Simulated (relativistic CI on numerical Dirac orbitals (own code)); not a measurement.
Calculated at this level of theory: Dirac-Coulomb-Breit CI, KLI orbitals optimised for each configuration, model QED (radiative potential, 1s self-energy scaled to tabulated hydrogen-like ionisation energies), unscaled Slater integrals (own radial code, finite nucleus).

CI space (outside the closed core [Kr] 4d10): 4f14.5s2.5p6.5d3, 4f14.5s2.5p6.5d2.5f, 4f14.5s2.5p5.5d4, 4f14.5s2.5p6.5d2.6s, 4f14.5s2.5p6.5d2.5g, 4f14.5s2.5p6.5d2.6p, 4f14.5s.5p6.5d4, 4f14.5s2.5p5.5d3.5f, 4f14.5s2.5p6.5d.5f.6s, 4f14.5s2.5p6.5d.6s.6p, 4f14.5s2.5p6.5d2.6d, 4f14.5s2.5p5.5d3.5g, 4f14.5s.5p6.5d3.5f, 4f14.5s2.5p5.5d3.6s, 4f14.5s2.5p6.5d2.7s, 4f14.5s2.5p6.5d2.6f, 4f14.5s2.5p6.5d2.7p, 4f14.5s2.5p6.5d.5f.5g, 4f14.5s2.5p6.5d.5g.6p, 4f14.5s2.5p6.5d2.7d, 4f13.5s2.5p6.5d4, 4f14.5s2.5p6.5d2.8s, 4f14.5s2.5p6.5d2.8p, 4f14.5s2.5p6.5d.5f2, 4f14.5s2.5p6.5f3, 4f14.5s2.5p6.5f2.6s, 4f14.5s2.5p6.5f2.5g, 4f14.5s2.5p6.5f2.6p, 4f14.5s2.5p6.5d.6s2, 4f14.5s2.5p6.5f.6s2, 4f14.5s2.5p6.5g.6s2, 4f14.5s2.5p6.6s2.6p, 4f14.5s2.5p6.5d.5f.6p, 4f14.5s2.5p6.5f.6s.6p, 4f14.5s2.5p6.5f.5g.6p, 4f14.5s2.5p6.5f.6p2, 4f14.5s2.5p6.5d.5g2, 4f14.5s2.5p6.5f.5g2, 4f14.5s2.5p6.5g2.6s, 4f14.5s2.5p6.5g3, 4f14.5s2.5p6.5g2.6p, 4f14.5s2.5p6.5d.6p2, 4f14.5s2.5p6.6s.6p2, 4f14.5s2.5p6.5g.6p2, 4f14.5s2.5p6.6p3, 4f14.5p6.5d5, 4f14.5p5.5d6, 4f14.5s2.5p6.5d.5g.6s, 4f14.5s2.5p6.5f.5g.6s, 4f14.5s2.5p6.5g.6s.6p, 4f14.5s.5p6.5d2.6s2, 4f14.5s.5p6.5d.5f.6s2, 4f14.5s.5p6.5d.5g.6s2, 4f14.5s.5p6.5d.6s2.6p. Double excitations out of closed p, d and f shells are left out; levels of such configurations are missing from the list, as are those of other unlisted configurations, and high levels can miss mixing partners. These lack a partner that the ground configuration has and come out too high: 4f14.5s2.5p5.5d3.5f, 4f14.5s2.5p6.5d2.6d, 4f14.5s2.5p5.5d3.5g, 4f14.5s.5p6.5d3.5f, 4f14.5s2.5p5.5d3.6s.

At this charge energies of transitions that change n are usually good to better than 1 %, and those within a shell (Δn = 0) to a few per cent. Terms inside the open d or f shell come out 10 to 20 % too wide with unscaled integrals.

Outline of the computed level scheme of Fr XVII. Lowest level of each configuration: 4f14.5s2.5p6.5d3 4F_3/2 at 0.0000 eV; 4f14.5s2.5p5.5d4 4P°_3/2 at 82.3314 eV; 4f14.5s2.5p6.5d2.6s 4F_3/2 at 83.2899 eV.

Some strong electric-dipole decays among the lowest 45 levels: 4f14.5s2.5p5.5d4 4G°_5/2 → 4f14.5s2.5p6.5d3 4F_3/2 (1.5e+10 s⁻¹).

LS names give the leading component of a level, which can be under half, so a name can repeat, a term be missing and a line seem to break the LS rules.

The calculation behind this took 14 s on one thread of Intel Xeon Platinum 8259CL (Skylake/Cascade Lake). The host was shared with other jobs.
